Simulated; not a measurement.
Kinetic energies: the exact non-interacting value of the Kohn-Sham orbitals and orbital-free approximations, as 100 (|E| - |E exact|)/|E exact|, negative where the magnitude is too small. Species: No [Rn] 5f14 7s2; Li [He] 2s1; F2+ [He] 2s2 2p3; Ba [Xe] 6s2; Si3+ [Ne] 3s1. All-electron calculation, non-relativistic Kohn-Sham, exchange-only B88, spin-polarised, spherical densities, point nucleus. Program: a radial shooting solver on a logarithmic mesh with Libxc functionals. Every spin shell is full or empty, so the densities are truly spherical. Functionals are evaluated on that one density, not self-consistently.

functional,No,Li,F2+,Ba,Si3+
exact (hartree),32789.9,7.42879,97.5933,7883.56,286.816
Thomas-Fermi,-4.26,-10.31,-8.76,-5.15,-7.55
von Weizsacker,-67.39,-2.67,-23.10,-59.95,-36.16
TF + vW,+28.35,+87.02,+68.14,+34.89,+56.29
TF + vW/5,+2.26,+9.16,+6.62,+2.86,+5.22
LC94,+0.04,+0.29,+0.13,+0.03,+0.19
revAPBEK,+0.18,+1.10,+0.79,+0.25,+0.71
Perdew 92,-0.63,+0.53,-0.20,-0.70,-0.44
Thakkar,-0.84,+0.55,+0.15,-0.64,+0.03
Pearson,-0.76,-4.12,-2.85,-0.92,-1.71
LKT,+14.53,+57.59,+42.20,+18.34,+32.72

Run times: 5 timed runs behind this took 0.12 to 0.49 s of wall time each (median 0.17 s), on one thread (processor not recorded).
